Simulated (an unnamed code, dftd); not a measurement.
Species: AlNOH6, charge 0, singlet. AlNOH6 (SMILES N.[OH][AlH2]).
B3LYP-D3(BJ)/def2-TZVP minimum from the unnamed code:
```xyz
9

Al    -0.4443    -0.2259     0.5379
H      0.2179    -1.0461     1.7349
H     -1.9527    -0.5637     0.1448
O      0.1121     1.4030     0.2727
H     -0.1185     2.1555     0.8157
N      0.6146    -0.8643    -1.1012
H      1.0486    -0.0045    -1.4328
H      0.0365    -1.2441    -1.8438
H      1.3450    -1.5350    -0.8852
```

Property: atomisation energy (electronic, to ground-state atoms), in kcal/mol. UHF or UKS for unpaired electrons; spin-orbit terms are left out. Cores are frozen in correlated methods. Rows without X2C or -DK are non-relativistic. CBS(X,Y): correlation extrapolated as X^-3, Hartree-Fock from the larger set. A bracket is a step between two methods taken in the basis named. Functionals run without relativity, which enters their misses. '+ core + X2C': CCSD(T) terms for core correlation (cc-pwCVTZ, 1s frozen past Ne) and scalar relativity (cc-pVTZ-DK). Where a partner has so few electrons that a lower coupled-cluster level is exact, that level stands in.

Compared with CCSD(T)/CBS(cc-pV(T+d)Z,cc-pV(Q+d)Z) + [CCSDT(Q) - CCSD(T)]/cc-pV(D+d)Z + core + X2C (unnamed code): 693.7 kcal/mol.

Problem. Rank these levels by how close they come to it, closest first: MP2/CBS(cc-pV(T+d)Z,cc-pV(Q+d)Z) (unnamed code); r2SCAN-D3(BJ)/def2-TZVPD (unnamed code + dftd3); CCSD/CBS(cc-pV(T+d)Z,cc-pV(Q+d)Z) (unnamed code); PBE0-D4/def2-TZVPD (unnamed code + dftd4).

Solution. MP2/CBS(cc-pV(T+d)Z,cc-pV(Q+d)Z) (698.9 kcal/mol, difference 5.2), r2SCAN-D3(BJ)/def2-TZVPD (685.3 kcal/mol, difference -8.4), CCSD/CBS(cc-pV(T+d)Z,cc-pV(Q+d)Z) (684.5 kcal/mol, difference -9.2), PBE0-D4/def2-TZVPD (676.9 kcal/mol, difference -16.8)
